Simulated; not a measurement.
`C=CB(C)N`, relaxed with RKS PBE0-D4/def2-TZVP in the Gaussian-basis code of the program from a PBE-D4/def2-SVP geometry. The force threshold is 0.005 eV/Å; the program also tests the step.

Charge 0, multiplicity 1.

Start:

```xyz
13

C    -0.464    1.135   -1.696
C    -0.911    0.717   -0.492
B    -0.098   -0.204    0.490
C     1.339   -0.770    0.126
N    -0.692   -0.526    1.728
H    -1.057    1.784   -2.364
H     0.531    0.837   -2.073
H    -1.922    1.060   -0.189
H     1.799   -1.380    0.931
H     2.043    0.056   -0.112
H     1.291   -1.402   -0.786
H    -0.244   -1.116    2.430
H    -1.615   -0.192    2.008
```

```tsv
step	energy (eV)	largest force (eV/Å)	largest move (Å)
1	-5404.3057	0.682	0.000
2	-5404.3588	0.159	0.030
3	-5404.3599	0.183	0.028
4	-5404.3626	0.010	0.020
5	-5404.3626	0.004	0.006
```

End:

```xyz
13

C    -0.465    1.113   -1.682
C    -0.906    0.721   -0.487
B    -0.098   -0.199    0.485
C     1.331   -0.758    0.123
N    -0.687   -0.524    1.711
H    -1.045    1.754   -2.339
H     0.508    0.804   -2.054
H    -1.894    1.075   -0.185
H     1.767   -1.374    0.913
H     2.031    0.058   -0.085
H     1.295   -1.365   -0.787
H    -0.242   -1.109    2.397
H    -1.596   -0.195    1.990
```

It took 17 s on 4 threads of an Arm Neoverse V1 on a shared host, with 0.47 GiB of host memory at the peak.
